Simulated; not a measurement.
Species: the lutetium ion Lu3+. Configuration: [Xe] 4f14 (the NIST ground configuration). Method: scalar-relativistic Kohn-Sham, RPBE, spin-polarised, spherical densities, point nucleus; computed with a radial shooting solver on a logarithmic mesh with Libxc functionals.

Local quantities along the radius. ELF = 1/(1 + alpha^2) is the electron localisation function; alpha = (tau - tau_W)/tau_unif compares the Pauli kinetic energy density with that of the uniform gas (summed over spins). tau is taken from the large components.

| r (bohr) | ELF | alpha |
|---|---|---|
| 0.0009376 | 0.999 | 0.02322 |
| 0.001074 | 0.999 | 0.02367 |
| 0.001231 | 0.999 | 0.02427 |
| 0.001421 | 0.999 | 0.02510 |
| 0.001628 | 0.999 | 0.02612 |
| 0.001866 | 0.999 | 0.02740 |
| 0.002155 | 0.999 | 0.02911 |
| 0.002468 | 0.999 | 0.03117 |
| 0.002828 | 0.999 | 0.03375 |
| 0.003266 | 0.999 | 0.03723 |
| 0.003742 | 0.998 | 0.04146 |
| 0.004287 | 0.998 | 0.04693 |
| 0.004951 | 0.997 | 0.05455 |
| 0.005672 | 0.996 | 0.06420 |
| 0.006499 | 0.994 | 0.07727 |
| 0.007505 | 0.991 | 0.09658 |
| 0.008599 | 0.985 | 0.1226 |
| 0.009851 | 0.975 | 0.1601 |
| 0.01138 | 0.954 | 0.2195 |
| 0.01303 | 0.915 | 0.3043 |
| 0.01493 | 0.843 | 0.4311 |
| 0.01725 | 0.717 | 0.6289 |
| 0.01976 | 0.563 | 0.8819 |
| 0.02264 | 0.424 | 1.166 |
| 0.02614 | 0.341 | 1.390 |
| 0.02995 | 0.336 | 1.407 |
| 0.03432 | 0.399 | 1.228 |
| 0.03963 | 0.521 | 0.9583 |
| 0.0454 | 0.642 | 0.7472 |
| 0.05202 | 0.721 | 0.6225 |
| 0.06008 | 0.742 | 0.5892 |
| 0.06883 | 0.697 | 0.6592 |
| 0.07885 | 0.580 | 0.8505 |
| 0.09107 | 0.423 | 1.167 |
| 0.1043 | 0.344 | 1.381 |
| 0.1195 | 0.382 | 1.271 |
| 0.138 | 0.529 | 0.9437 |
| 0.1582 | 0.668 | 0.7050 |
| 0.1812 | 0.729 | 0.6099 |
| 0.2093 | 0.683 | 0.6814 |
| 0.2398 | 0.504 | 0.9919 |
| 0.2747 | 0.298 | 1.536 |
| 0.3172 | 0.269 | 1.647 |
| 0.3634 | 0.437 | 1.134 |
| 0.4164 | 0.633 | 0.7622 |
| 0.4809 | 0.712 | 0.6367 |
| 0.5509 | 0.686 | 0.6765 |
| 0.6312 | 0.584 | 0.8432 |
| 0.729 | 0.438 | 1.134 |
| 0.8351 | 0.352 | 1.358 |
| 0.9568 | 0.366 | 1.315 |
| 1.105 | 0.466 | 1.071 |
| 1.266 | 0.560 | 0.8869 |
| 1.45 | 0.592 | 0.8299 |
| 1.675 | 0.542 | 0.9202 |
| 1.919 | 0.413 | 1.193 |
| 2.199 | 0.237 | 1.792 |
| 2.539 | 0.088 | 3.211 |
| 2.909 | 0.023 | 6.489 |
| 3.333 | 0.004 | 15.62 |
| 3.849 | 0.000 | 48.70 |
| 4.41 | 0.000 | 173.0 |

On this mesh the ELF has minima near r = 0.030, 0.10, 0.32, 0.84 bohr, which separate the shells, and maxima near 0.060 (0.74), 0.18 (0.73), 0.48 (0.71), 1.5 (0.59).

Time and hardware: the calculation behind this took 0.38 s of wall time on one thread of Arm Neoverse N1. The host was shared with other jobs, which can slow a run.
